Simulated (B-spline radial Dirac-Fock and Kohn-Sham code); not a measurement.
**The Mt atom: differential elastic cross section for positrons at 101 keV**

Model: relativistic (Dirac) partial waves in the static field of the Dirac-Fock atom, without polarisation or absorption potentials. Program: a radial finite-basis atomic code.

```
θ (°)  dσ/dΩ (a₀²/sr)  Sherman function
    0             814             0.000
    1             232             0.000
    2            52.3             0.000
    3            17.1             0.000
    5            3.53             0.000
    7            1.20             0.000
   10           0.367             0.001
   15          0.0938             0.002
   20          0.0348             0.003
   25          0.0156             0.004
   30         0.00805             0.005
   40         0.00283             0.007
   50         0.00126             0.010
   60        0.000655             0.012
   70        0.000380             0.014
   80        0.000241             0.016
   90        0.000164             0.017
  100        0.000118             0.017
  110        8.99e-05             0.017
  120        7.16e-05             0.016
  130        5.94e-05             0.014
  140        5.12e-05             0.012
  150        4.57e-05             0.009
  160        4.21e-05             0.007
  170        4.02e-05             0.003
  180        3.96e-05             0.000
```

Question: What integrated cross sections go with this distribution?

Answer: The total elastic cross section is 1.10 a₀², the first transport cross section 0.00541 a₀² and the second, weighted with (3/2) sin²θ, 0.0132 a₀². The mean deflection is ⟨1 − cos θ⟩ = 0.00493, and 0.046 % of the collisions scatter beyond 90°.

Values without a named source are computed, but for edge energies of neutral atoms, which are taken from tables.
